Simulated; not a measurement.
Reactions of `BOBF`.

Calculated with an electronic-structure code (gas phase, PBE0-D4/def2-TZVP geometries, no zero-point term in ΔE). CCSD(T)/CBS adds triple-zeta CCSD(T) − MP2 to the extrapolated MP2 energy (def2 sets, frozen cores). This one scheme is used for every species. DFT in def2-TZVPP. For Ge, Se outer-core shells are correlated without core-valence functions, which leaves a few kJ/mol of doubt a bond. Scalar relativity is left out up to krypton. One conformer a species, not always the lowest.

```tsv
reaction	r2SCAN-D4 (kJ/mol)	CCSD(T)/CBS(def2) (kJ/mol)
`BOBF` + `COCN` → `BNCOC` + `OBF`	-34	-31
`BOBF` + `C=N[SiH2][GeH3]` → `B[SiH2]N=C` + `FB[O][GeH3]`	131	130
`BOBF` + `N[SiH2]S[SiH](N)Cl` → `BOB` + `N[Si@H](F)S[Si@@H](N)Cl`	18	11
`BOBF` + `N[SiH2]CO` → `BN[SiH2]CO` + `OBF`	-22	-20
`BOBF` + `N[SiH2][GeH3]` → `NBF` + `BO[SiH2][GeH3]`	-52	-49
`BOBF` + SiH₄ → `BOB[SiH3]` + H–F	192	181
`BOBF` + dimethyl ether → `COCBF` + `BO`	124	126
`BOBF` + `CCO[SiH2]C` → `BO[SiH2]C` + `CCOBF`	-30	-28
`BOBF` + `CC[SeH]` → `CC[Se]BF` + `BO`	39	43
`BOBF` + `C[CH2][GeH2][SiH3]` → `B[CH2][GeH2][SiH3]` + `COBF`	128	138
```

Largest T1 diagnostic: 0.014, for `BO`.

Wall-clock times of runs on species here: PBE0-D4/def2-TZVP vibrational analysis (17 runs), 1.2 s to 3.1 min each. They ran on 2 to 4 threads of various AMD EPYC, Arm Neoverse and Intel Xeon processors (where recorded). Some shared hosts; development build.
